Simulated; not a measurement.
Results of a calculation; reference values are marked as such.
Es+, 98 electrons, occupied as [Rn] 5f11 7s1.

Code: a radial shooting solver on a logarithmic mesh with Libxc functionals. Model: Dirac Kohn-Sham, LDA (Slater exchange, Perdew-Wang correlation), spin-unpolarised, spherical densities, finite nucleus; open shells fill j = l - 1/2 first; Fermi nuclear charge, rms radius 5.85 fm (estimated from 0.836 A^(1/3) + 0.57 fm).

Energy parts (eV):
| part | energy |
|---|---|
| total | -923906.73 |
| kinetic | 1180278.04 |
| electron-nucleus | -2430294.32 |
| Hartree | 340619.72 |
| exchange-correlation | -14510.17 |

Orbitals (lengths in bohr, moments of r in powers of bohr; r(max) is where P^2 peaks):
[
 {"orbital": "1s1/2", "occ.": "2", "eigenvalue (eV)": "-138494.4", "<r>": "0.01221", "<r^4>": "1.318e-07", "r(max)": "0.007073"},
 {"orbital": "2s1/2", "occ.": "2", "eigenvalue (eV)": "-26621.69", "<r>": "0.05035", "<r^4>": "0.00001716", "r(max)": "0.04328"},
 {"orbital": "2p1/2", "occ.": "2", "eigenvalue (eV)": "-25782.88", "<r>": "0.04026", "<r^4>": "9.534e-06", "r(max)": "0.03014"},
 {"orbital": "2p3/2", "occ.": "4", "eigenvalue (eV)": "-20239.70", "<r>": "0.05149", "<r^4>": "0.00002061", "r(max)": "0.04003"},
 {"orbital": "3s1/2", "occ.": "2", "eigenvalue (eV)": "-6877.634", "<r>": "0.1316", "<r^4>": "0.0006094", "r(max)": "0.1227"},
 {"orbital": "3p1/2", "occ.": "2", "eigenvalue (eV)": "-6484.241", "<r>": "0.1229", "<r^4>": "0.0005075", "r(max)": "0.1129"},
 {"orbital": "3p3/2", "occ.": "4", "eigenvalue (eV)": "-5182.804", "<r>": "0.1430", "<r^4>": "0.0008875", "r(max)": "0.1324"},
 {"orbital": "3d3/2", "occ.": "4", "eigenvalue (eV)": "-4558.297", "<r>": "0.1227", "<r^4>": "0.0005504", "r(max)": "0.1011"},
 {"orbital": "3d5/2", "occ.": "6", "eigenvalue (eV)": "-4306.055", "<r>": "0.1285", "<r^4>": "0.0006424", "r(max)": "0.1062"},
 {"orbital": "4s1/2", "occ.": "2", "eigenvalue (eV)": "-1827.380", "<r>": "0.2841", "<r^4>": "0.01193", "r(max)": "0.2721"},
 {"orbital": "4p1/2", "occ.": "2", "eigenvalue (eV)": "-1644.190", "<r>": "0.2809", "<r^4>": "0.01188", "r(max)": "0.2671"},
 {"orbital": "4p3/2", "occ.": "4", "eigenvalue (eV)": "-1292.276", "<r>": "0.3196", "<r^4>": "0.01954", "r(max)": "0.3041"},
 {"orbital": "4d3/2", "occ.": "4", "eigenvalue (eV)": "-1001.153", "<r>": "0.3134", "<r^4>": "0.01961", "r(max)": "0.2907"},
 {"orbital": "4d5/2", "occ.": "6", "eigenvalue (eV)": "-938.3014", "<r>": "0.3245", "<r^4>": "0.02236", "r(max)": "0.3010"},
 {"orbital": "4f5/2", "occ.": "6", "eigenvalue (eV)": "-554.2902", "<r>": "0.3076", "<r^4>": "0.02108", "r(max)": "0.2513"},
 {"orbital": "4f7/2", "occ.": "8", "eigenvalue (eV)": "-536.9422", "<r>": "0.3130", "<r^4>": "0.02244", "r(max)": "0.2557"},
 {"orbital": "5s1/2", "occ.": "2", "eigenvalue (eV)": "-422.7962", "<r>": "0.5784", "<r^4>": "0.1959", "r(max)": "0.5542"},
 {"orbital": "5p1/2", "occ.": "2", "eigenvalue (eV)": "-347.2592", "<r>": "0.5959", "<r^4>": "0.2265", "r(max)": "0.5654"},
 {"orbital": "5p3/2", "occ.": "4", "eigenvalue (eV)": "-256.3920", "<r>": "0.6775", "<r^4>": "0.3790", "r(max)": "0.6396"},
 {"orbital": "5d3/2", "occ.": "4", "eigenvalue (eV)": "-145.4912", "<r>": "0.7427", "<r^4>": "0.5916", "r(max)": "0.6783"},
 {"orbital": "5d5/2", "occ.": "6", "eigenvalue (eV)": "-132.0315", "<r>": "0.7710", "<r^4>": "0.6891", "r(max)": "0.7018"},
 {"orbital": "5f5/2", "occ.": "6", "eigenvalue (eV)": "-12.2244", "<r>": "1.137", "<r^4>": "6.240", "r(max)": "0.8411"},
 {"orbital": "5f7/2", "occ.": "5", "eigenvalue (eV)": "-10.4405", "<r>": "1.186", "<r^4>": "7.955", "r(max)": "0.8595"},
 {"orbital": "6s1/2", "occ.": "2", "eigenvalue (eV)": "-64.5801", "<r>": "1.281", "<r^4>": "4.892", "r(max)": "1.166"},
 {"orbital": "6p1/2", "occ.": "2", "eigenvalue (eV)": "-42.2609", "<r>": "1.430", "<r^4>": "8.049", "r(max)": "1.264"},
 {"orbital": "6p3/2", "occ.": "4", "eigenvalue (eV)": "-28.4439", "<r>": "1.715", "<r^4>": "17.10", "r(max)": "1.485"},
 {"orbital": "7s1/2", "occ.": "1", "eigenvalue (eV)": "-9.7551", "<r>": "3.502", "<r^4>": "283.7", "r(max)": "3.051"}
]

The highest occupied level is 7s1/2 at -9.755 eV. Summed over all electrons, <r^2> = 68.05 bohr^2, which gives a Langevin (diamagnetic) susceptibility term of -53.9 x 10^-6 cm^3/mol. The electron density at the nucleus is 1.115e+07 e/bohr^3. The density falls to 0.001 e/bohr^3 at r = 4.38 bohr. For comparison, the ionisation energy in NIST's Atomic Spectra Database is 12.2 eV (semi-empirical). In exact Kohn-Sham theory the highest level is minus the ionisation energy, but local and semilocal functionals leave it too shallow, through self-interaction and a potential that decays too fast; potentials with the right tail come closer.

Beside tabulated values, note that spin-unpolarised runs miss the spin-polarisation part of the exchange energy of open shells.

The calculation behind this took 0.22 s on one thread (processor not recorded).
